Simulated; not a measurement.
Rf+, configuration [Rn] 5f14 6d2 7s1 (not the ground configuration).

Method: scalar-relativistic Kohn-Sham, PBEsol, spin-polarised, spherical densities, finite nucleus; open shells are filled with parallel spins first (spin-orbit coupling, left out, can overturn this in heavy ions); Fermi nuclear charge, rms radius 5.95 fm (estimated from 0.836 A^(1/3) + 0.57 fm); computed with a radial shooting solver on a logarithmic mesh with Libxc functionals.

Energy parts (hartree):
part                       energy
total                 -38451.8989
kinetic                48084.3661
electron-nucleus      -99957.7229
Hartree                14005.3193
exchange-correlation    -583.8613

Orbitals (lengths in bohr, moments of r in powers of bohr; r(max) is where P^2 peaks):
| orbital | occ. | eigenvalue (hartree) | <r^2> | r(max) | <1/r> | <r> |
|---|---|---|---|---|---|---|
| 1s up | 1 | -5791.820 | 0.0001812 | 0.006355 | 156.2 | 0.01124 |
| 1s down | 1 | -5791.819 | 0.0001812 | 0.006355 | 156.2 | 0.01124 |
| 2s up | 1 | -1138.374 | 0.002661 | 0.03948 | 36.91 | 0.04713 |
| 2s down | 1 | -1138.372 | 0.002661 | 0.03948 | 36.91 | 0.04713 |
| 2p up | 3 | -897.2646 | 0.002577 | 0.03521 | 28.35 | 0.04577 |
| 2p down | 3 | -897.2635 | 0.002577 | 0.03521 | 28.35 | 0.04577 |
| 3s up | 1 | -298.4931 | 0.01714 | 0.1130 | 13.39 | 0.1222 |
| 3s down | 1 | -298.4928 | 0.01714 | 0.1130 | 13.39 | 0.1222 |
| 3p up | 3 | -233.3353 | 0.01950 | 0.1191 | 11.04 | 0.1295 |
| 3p down | 3 | -233.3351 | 0.01950 | 0.1191 | 11.04 | 0.1295 |
| 3d up | 5 | -187.2766 | 0.01646 | 0.09804 | 10.07 | 0.1187 |
| 3d down | 5 | -187.2759 | 0.01646 | 0.09804 | 10.07 | 0.1187 |
| 4s up | 1 | -81.50936 | 0.07721 | 0.2503 | 5.874 | 0.2616 |
| 4s down | 1 | -81.50843 | 0.07721 | 0.2503 | 5.874 | 0.2616 |
| 4p up | 3 | -60.34346 | 0.09391 | 0.2740 | 4.962 | 0.2876 |
| 4p down | 3 | -60.34252 | 0.09391 | 0.2740 | 4.962 | 0.2876 |
| 4d up | 5 | -42.79246 | 0.1013 | 0.2764 | 4.466 | 0.2970 |
| 4d down | 5 | -42.79136 | 0.1013 | 0.2764 | 4.466 | 0.2970 |
| 4f up | 7 | -25.50422 | 0.09407 | 0.2349 | 4.123 | 0.2851 |
| 4f down | 7 | -25.50328 | 0.09407 | 0.2349 | 4.123 | 0.2851 |
| 5s up | 1 | -19.49792 | 0.3083 | 0.5050 | 2.746 | 0.5251 |
| 5s down | 1 | -19.49608 | 0.3083 | 0.5050 | 2.746 | 0.5252 |
| 5p up | 3 | -12.61492 | 0.4037 | 0.5694 | 2.304 | 0.5997 |
| 5p down | 3 | -12.61342 | 0.4036 | 0.5694 | 2.304 | 0.5997 |
| 5d up | 5 | -6.47975 | 0.5375 | 0.6317 | 1.943 | 0.6881 |
| 5d down | 5 | -6.47806 | 0.5372 | 0.6317 | 1.943 | 0.6880 |
| 6s up | 1 | -3.09792 | 1.461 | 1.046 | 1.170 | 1.143 |
| 6s down | 1 | -3.08416 | 1.449 | 1.045 | 1.174 | 1.139 |
| 6p up | 3 | -1.49928 | 2.422 | 1.285 | 0.8841 | 1.465 |
| 6p down | 3 | -1.46646 | 2.367 | 1.279 | 0.8941 | 1.450 |
| 5f up | 7 | -0.90051 | 1.081 | 0.7419 | 1.403 | 0.9455 |
| 5f down | 7 | -0.89186 | 1.057 | 0.7414 | 1.411 | 0.9374 |
| 7s up | 1 | -0.46583 | 10.25 | 2.662 | 0.4128 | 3.025 |
| 7s down | 0 | -0.38675 | 10.42 | 2.665 | 0.4108 | 3.045 |
| 6d up | 2 | -0.34227 | 7.326 | 1.929 | 0.5102 | 2.497 |
| 6d down | 0 | -0.27269 | 7.167 | 1.871 | 0.5217 | 2.462 |

The highest occupied level is 6d up at -9.314 eV. The configuration is held as typed, so some empty levels lie below it. The electron density at the nucleus is 1.948e+07 e/bohr^3 (large components only). The density falls to 0.001 e/bohr^3 at r = 4.44 bohr.

Run time: the run behind this took 0.36 s of wall time on one thread (processor not recorded).
